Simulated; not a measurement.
Values are calculated unless marked as measured or tabulated.
Species: No+. Configuration: [Xe] 4f14 5d10 5f14 6s1.5 6p6 7s1 7p0.5 (fractional occupations, a model configuration). Level of theory: scalar-relativistic Kohn-Sham, TASK exchange with Perdew-Wang LDA correlation, spin-unpolarised, spherical densities, finite nucleus; meta-GGA in the generalised Kohn-Sham scheme; Fermi nuclear charge, rms radius 5.9 fm (estimated from 0.836 A^(1/3) + 0.57 fm) (a radial shooting solver on a logarithmic mesh with Libxc functionals).

X-ray form factor f0, the Fourier transform of the density (f0(0) = 101):

| sin(theta)/lambda (1/angstrom) | f0 (electrons) |
|---|---|
| 0.05 | 99.691 |
| 0.1 | 96.460 |
| 0.15 | 92.309 |
| 0.2 | 87.693 |
| 0.25 | 82.851 |
| 0.3 | 78.029 |
| 0.4 | 69.193 |
| 0.5 | 61.845 |
| 0.6 | 55.834 |
| 0.8 | 46.662 |
| 1 | 40.008 |
| 1.25 | 33.776 |
| 1.5 | 28.781 |
| 2 | 21.002 |

Cost: the calculation behind this took 0.28 s of wall time on one thread (processor not recorded).
